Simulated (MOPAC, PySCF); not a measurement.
Isomers of C2H8B2. All species are isolated molecules in the gas phase. One relaxed conformer stands for each flexible species; it need not be the lowest. Strings in code marks are SMILES.

Quantity: vertical ionisation energy (energy after one electron is removed minus that of the parent at the parent's geometry), in eV.

Level 1: B3LYP/6-31G* // B3LYP-D3(BJ)/def2-TZVP (PySCF)
Level 2: minus the HOMO energy of PM6 // B3LYP-D3(BJ)/def2-TZVP (MOPAC)
Level 3: minus the HOMO energy of SVWN5/6-31G* // B3LYP-D3(BJ)/def2-TZVP (PySCF)
Level 4: minus the HOMO energy of ωB97X-D3(BJ)/def2-TZVP // B3LYP-D3(BJ)/def2-TZVP (PySCF)

```tsv
species	level 1	level 2	level 3	level 4
`BBCC`	10.09	9.62	___	10.51
`BB(C)C`	9.71	___	6.05	10.17
`BC(B)C`	10.65	___	7.19	11.14
```

Question: Complete the blanks.

Answer: 
- `BBCC`, level 3: 6.39
- `BB(C)C`, level 2: 9.35
- `BC(B)C`, level 2: 10.57
